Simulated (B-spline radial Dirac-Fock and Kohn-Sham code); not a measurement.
Core and valence levels of Cm⁴⁰⁺

System: curium as Cm⁴⁰⁺ in the configuration [Kr] 4d10 4f10; nuclear rms radius 5.8153 fm (A = 247).

The run's input, task.json:

```json
{"items": [{
  "Z": 96,
  "q": 40,
  "cfg": [[1, 0, 2], [2, 0, 2], [2, 1, 6], [3, 0, 2], [3, 1, 6], [3, 2, 10], [4, 0, 2], [4, 1, 6], [4, 2, 10], [4, 3, 10]],
  "A": 247,
  "rrms": 5.8153,
  "do": ["binding"]
}]}
```

Command: `python xray_run.py task.json out`

Level of theory: Dirac-Fock (average of configuration) total-energy differences with a finite nucleus, the Breit interaction including its frequency dependence, and self-energy and vacuum-polarisation corrections; a radial finite-basis atomic code. Correlation energy is missing from these numbers. Energies are counted from the vacuum level.

All terms are in eV, carry their sign (relaxation lowers the binding energy) and add up to the binding energy; ⟨r⟩ is the mean radius of the orbital in the initial state.

```csv
subshell,−ε (Koopmans),relaxation,Breit,QED,binding energy,⟨r⟩ (bohr)
1s,130726.1,-85.56,-556.95,-298.60,129785.0,0.013
2s,26231.9,-43.01,-71.40,-50.91,26066.6,0.053
2p1/2,25362.8,-48.95,-117.93,-5.15,25190.8,0.043
2p3/2,20614.7,-42.22,-61.13,-6.97,20504.4,0.053
3s,7888.3,-17.54,-15.10,-12.09,7843.6,0.137
3p1/2,7494.1,-19.03,-24.91,-1.64,7448.5,0.129
3p3/2,6369.7,-15.89,-12.36,-1.98,6339.5,0.148
3d3/2,5758.7,-19.16,-11.21,0.73,5729.0,0.127
3d5/2,5537.4,-18.11,-7.66,0.19,5511.8,0.133
4s,3101.9,-3.62,-4.28,-3.48,3090.5,0.292
4p1/2,2920.2,-3.83,-6.86,-0.45,2909.1,0.289
4p3/2,2598.1,-2.86,-3.23,-0.57,2591.5,0.321
4d3/2,2310.7,-3.22,-2.69,0.18,2305.0,0.313
4d5/2,2250.0,-2.91,-1.74,0.04,2245.4,0.322
4f,1880.4,-3.59,-0.57,0.14,1876.4,0.303
```

For the deepest level, K (1s), the Breit terms make up -0.429 % of the binding energy, QED -0.230 % and orbital relaxation -0.066 %.

Going to the tabulated ground configuration of the next ion removes an electron from N6,7 (4f), computed at 1876.4 eV. NIST lists 1810 ± 90 eV as the ionisation energy of this species (theoretical), -66.36 eV from the computed value, within the stated uncertainty.
